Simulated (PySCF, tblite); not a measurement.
Isomers of C2H5F3OSi. All values are computed: GFN2-xTB (tblite) harmonic vibrations without scaling, gas phase. Errors from tens to a few hundred cm⁻¹ against measured bands are possible. Modes of hydrogen on silicon can be 10 to 20 % off. One conformer each.

Electronic energies: PBE0/pcSseg-1 single points on the GFN2-xTB geometries (PySCF, gas phase).

```csv
SMILES,"electronic energy, lowest = 0 (kcal/mol)"
C[Si@H](O)C(F)(F)F,107.0
OCC(F)(F)[SiH2]F,122.9
CCO[Si](F)(F)F,0.0
CO[SiH2]C(F)(F)F,131.3
F[SiH2]OCC(F)F,92.9
CO[Si](F)(F)CF,51.5
```

Question: How do GFN2-xTB zero-point energies change the relative energies?

Answer: 
```json
{"SMILES": "CCO[Si](F)(F)F", "ZPE (kcal/mol)": "49.0", "of it from modes above 1550 cm⁻¹": "21.5", "electronic (kcal/mol)": "0.0", "with ZPE, lowest = 0 (kcal/mol)": "0.0", "lowest mode (cm⁻¹)": "23", "rings": "0"}
{"SMILES": "CO[Si](F)(F)CF", "ZPE (kcal/mol)": "47.9", "of it from modes above 1550 cm⁻¹": "21.3", "electronic (kcal/mol)": "51.5", "with ZPE, lowest = 0 (kcal/mol)": "50.3", "lowest mode (cm⁻¹)": "36", "rings": "0"}
{"SMILES": "F[SiH2]OCC(F)F", "ZPE (kcal/mol)": "45.5", "of it from modes above 1550 cm⁻¹": "19.4", "electronic (kcal/mol)": "92.9", "with ZPE, lowest = 0 (kcal/mol)": "89.4", "lowest mode (cm⁻¹)": "7", "rings": "0"}
{"SMILES": "C[Si@H](O)C(F)(F)F", "ZPE (kcal/mol)": "44.6", "of it from modes above 1550 cm⁻¹": "21.6", "electronic (kcal/mol)": "107.0", "with ZPE, lowest = 0 (kcal/mol)": "102.6", "lowest mode (cm⁻¹)": "21", "rings": "0"}
{"SMILES": "OCC(F)(F)[SiH2]F", "ZPE (kcal/mol)": "44.7", "of it from modes above 1550 cm⁻¹": "20.3", "electronic (kcal/mol)": "122.9", "with ZPE, lowest = 0 (kcal/mol)": "118.6", "lowest mode (cm⁻¹)": "74", "rings": "0"}
{"SMILES": "CO[SiH2]C(F)(F)F", "ZPE (kcal/mol)": "44.3", "of it from modes above 1550 cm⁻¹": "19.4", "electronic (kcal/mol)": "131.3", "with ZPE, lowest = 0 (kcal/mol)": "126.6", "lowest mode (cm⁻¹)": "29", "rings": "0"}
```

The zero-point energies span 4.7 kcal/mol, from `CO[SiH2]C(F)(F)F` to `CCO[Si](F)(F)F`. The order is unchanged.

Question: And how do the electronic energies of GFN2-xTB itself compare?

Answer: `CCO[Si](F)(F)F` 0.0; `CO[Si](F)(F)CF` 49.9; `F[SiH2]OCC(F)F` 70.1; `C[Si@H](O)C(F)(F)F` 115.0; `OCC(F)(F)[SiH2]F` 108.9; `CO[SiH2]C(F)(F)F` 114.0 kcal/mol, lowest = 0. Against the energies above, taken from the same isomer `CCO[Si](F)(F)F`, the largest difference is 22.8 kcal/mol.

Wall times with 12 atoms in the input: PBE0/pcSseg-1 NMR shielding in PySCF (6 runs), 17 to 40 s each. They ran on one thread of Arm Neoverse N1 or Arm Neoverse V1. The hosts were shared with other jobs, which can slow a run.
